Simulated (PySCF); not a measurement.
Work out the structure from these simulated measurements.

Formula: C2H6B2F2.

* Dipole: 1.97 D [wB97X-D/def2-SVPD]
* UV, strongest line: among the 10 lowest singlet transitions: S7 at 9.02 eV (137 nm, f = 0.089) [TDDFT wB97X-D/def2-SVPD]
* UV, first state: lowest singlet excitation: 6.03 eV (205 nm, f = 0.000) [TDDFT wB97X-D/def2-SVPD]
* Triplet: lowest triplet excitation (Tamm–Dancoff): 5.45 eV [TDA wB97X-D/def2-SVPD]
* XPS: B1s 196.4, B1s 199.5, C1s 290.6, C1s 290.8, F1s 693.5 (×2) eV [ΔSCF SCAN, pcX-2 on the ionised atom, pcseg-1 elsewhere, spin-free X2C]
* NMR, other nuclei: isotropic shieldings of nuclei other than C and H, by class: 9 (1 B), 71 (1 B), 234 (2 F) ppm [GIAO KT2/pcSseg-2]
* Polarisability: 51.9 au [wB97X-D/def2-SVPD]
* 13C NMR: chemical shifts (computed TMS as zero) by class: 30.6 (1 C), 13.2 (1 C) ppm [GIAO KT2/pcSseg-2]
* Rotational structure: rotational constants A, B, C: 6.453, 2.249, 1.864 GHz [PBE0-D3(BJ)/def2-SVP]
* Valence photoelectron: vertical ionisation energy: 11.37 eV [ΔSCF wB97X-D/def2-SVPD]

Electronic properties: PySCF, gas phase, density fitting. Levels stand in brackets. The structure is a single PBE0-D3(BJ)/def2-SVP conformer in the gas phase; no vibrational or solvent corrections. NMR classes are plain means over equivalent atoms (diastereotopic ones count apart unless rotation or inversion swaps them), as if these changed places fast.

**Question.** Propose a structure and show how it fits.

**Answer.** Numbering: `[BH2:1][CH2:2][CH2:3][B:4]([F:5])[F:6]`. 2 carbons fall into 2 classes; from least to most shielded: sp3 carbon bound to boron [C2] (30.6 ppm), sp3 carbon bound to boron [C3] (13.2 ppm). The other shieldings belong to: 9 ppm, three-coordinate boron [B1]; 71 ppm, three-coordinate boron [B4]; 234 ppm, boron-bound fluorine [F5/F6]. The core levels belong to: B1s 196.4 eV, three-coordinate boron [B1]; B1s 199.5 eV, three-coordinate boron [B4]; C1s 290.6 eV, sp3 carbon bound to boron [C2]; C1s 290.8 eV, sp3 carbon bound to boron [C3]; F1s 693.5 eV, boron-bound fluorine [F5/F6]. One atom of each topological class was ionised and stands for its class. The hole state at 196.4 eV has ⟨S²⟩ = 0.84 against 0.75, so that value is less sure. The first electron is taken from the HOMO, whose largest Löwdin shares are 0.29 on an sp3 carbon bound to boron, 0.24 on a three-coordinate boron, 0.12 on an sp3 carbon bound to boron and 0.10 on a B–H hydrogen. The optimised geometry has point group C1 and is an asymmetric top. Structure: `BCCB(F)F`. Computed isomers that give other values at the same levels: `CBCB(F)F` (rotational constant A: 5.795 GHz; this holds for the one conformer computed). The assignments are read from this structure; whether some other isomer fits the data as well wasn't checked.

Shape of the structure used: `[BH2:1][CH2:2][CH2:3][B:4]([F:5])[F:6]`: B1–C2–C3–B4 -59°, C2–C3–B4–F5 176°.

Run times: 5 timed runs behind this (inputs of 12 atoms) needed 34 s to 2.3 min of wall time each (median 45 s), on one thread of Arm Neoverse V1 or Arm Neoverse V2. For example: PBE0-D3(BJ)/def2-SVP geometry optimisation (2 runs), 39 to 45 s each; KT2/pcSseg-2 NMR shielding, 50 s; TDDFT wB97X-D/def2-SVPD, 2.3 min. Each time covers all that its run computed. The hosts were shared with other jobs.
